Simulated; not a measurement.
Results of a calculation; reference values are marked as such.
All-electron atom: Pa58+ in [Ar] 3d10 4s2 4p3 (the NIST ground configuration).

Code: a radial shooting solver on a logarithmic mesh with Libxc functionals. Model: scalar-relativistic Kohn-Sham, SCAN, spin-polarised, spherical densities, finite nucleus; open shells are filled with parallel spins first (spin-orbit coupling, left out, can overturn this in heavy ions); meta-GGA in the generalised Kohn-Sham scheme; Fermi nuclear charge, rms radius 5.6995 fm.

Energy parts (eV):
| part | energy |
|---|---|
| total | -665491.18 |
| kinetic | 789981.44 |
| electron-nucleus | -1559345.30 |
| Hartree | 112847.30 |
| exchange-correlation | -8974.61 |

Orbitals (lengths in bohr, moments of r in powers of bohr):
orbital,occ.,eigenvalue (eV),<r>
1s up,1,-116415.8,0.01388
1s down,1,-116411.3,0.01388
2s up,1,-24442.78,0.05816
2s down,1,-24439.96,0.05816
2p up,3,-20951.33,0.05401
2p down,3,-20947.00,0.05401
3s up,1,-8522.522,0.1478
3s down,1,-8519.026,0.1478
3p up,3,-7535.344,0.1509
3p down,3,-7530.917,0.1508
3d up,5,-6696.680,0.1365
3d down,5,-6691.368,0.1365
4s up,1,-4143.383,0.2935
4s down,1,-4115.586,0.2933
4p up,3,-3772.382,0.3053

The highest occupied level is 4p up at -3772.4 eV. For comparison, the ionisation energy in NIST's Atomic Spectra Database is 3709 eV (theoretical). In exact Kohn-Sham theory the highest level is minus the ionisation energy, but local and semilocal functionals leave it too shallow, through self-interaction and a potential that decays too fast; potentials with the right tail come closer. The electron density at the nucleus is 6.305e+06 e/bohr^3 (large components only).

Empty levels of this run are not shown, since the potential may be unsettled where no density lies.

The calculation behind this needed 0.31 s on one thread (processor not recorded).
